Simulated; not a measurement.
Program: an electronic-structure code. Geometries: PBE0-D4/def2-TZVP. ΔE: electronic, gas phase. CBS: MP2 limit from def2 TZ/QZ plus the TZ coupled-cluster correction, frozen cores. Functionals use def2-TZVPP. Each species was taken in one conformer, which may not be the lowest.

Reaction (ligand exchange at the Si–N bond): `C[SiH](F)N[SiH](Cl)Cl` + CH₃NH₂ → `CN[SiH](C)F` + `N[SiH](Cl)Cl`

Problem. Is it downhill or uphill in electronic energy at CCSD(T)/CBS, and by how much? (Estimate.)

Solution. The calculation gave: Uphill: ΔE = +1.7 kcal/mol.

Problem. What do these levels give: PBE-D4, r2SCAN-D4, PBE, PBE0, MP2/def2-TZVPP, CCSD/def2-TZVPP, CCSD(T)/def2-TZVPP, HF/def2-QZVPP, MP2/def2-QZVPP, SCS-MP2/def2-QZVPP, MP2/CBS(def2), CCSD/CBS(def2)? (Estimate.)

Solution. Computed: PBE-D4 1.1, r2SCAN-D4 1.3, PBE 0.2, PBE0 0.5, MP2/def2-TZVPP 1.8, CCSD/def2-TZVPP 1.7, CCSD(T)/def2-TZVPP 1.9, HF/def2-QZVPP 0.9, MP2/def2-QZVPP 1.6, SCS-MP2/def2-QZVPP 1.5, MP2/CBS(def2) 1.6, CCSD/CBS(def2) 1.4 kcal/mol.

Largest T1 diagnostic among the species: 0.010.

The D4 term adds +1.4 kcal/mol with B3LYP and +0.9 kcal/mol with PBE0; it sums over pairs of atoms, weighted by their polarisabilities, and B3LYP, whose exchange is more repulsive, gets the larger term. In def2-TZVPP, CCSD(T) changes the Hartree–Fock value by +1.0 kcal/mol (the triples alone add +0.2 kcal/mol) and MP2 changes it by +0.9 kcal/mol.

B3LYP here is the variant with VWN-RPA as its local correlation; programs differ in this.

Wall-clock times of runs on species here (7 to 13 atoms): PBE-D4/def2-TZVPP single point (4 runs), 1.1 to 12 s each on 2 to 4 threads, plus one NVIDIA H100 GPU for one of the runs; PBE0-D4/def2-TZVP vibrational analysis (3 runs), 25 s to 3.5 min each on 2 to 4 threads. They ran on AMD EPYC 7R13 or Arm Neoverse V1 (where recorded). Some hosts and some GPUs were shared, and the program was a development build.
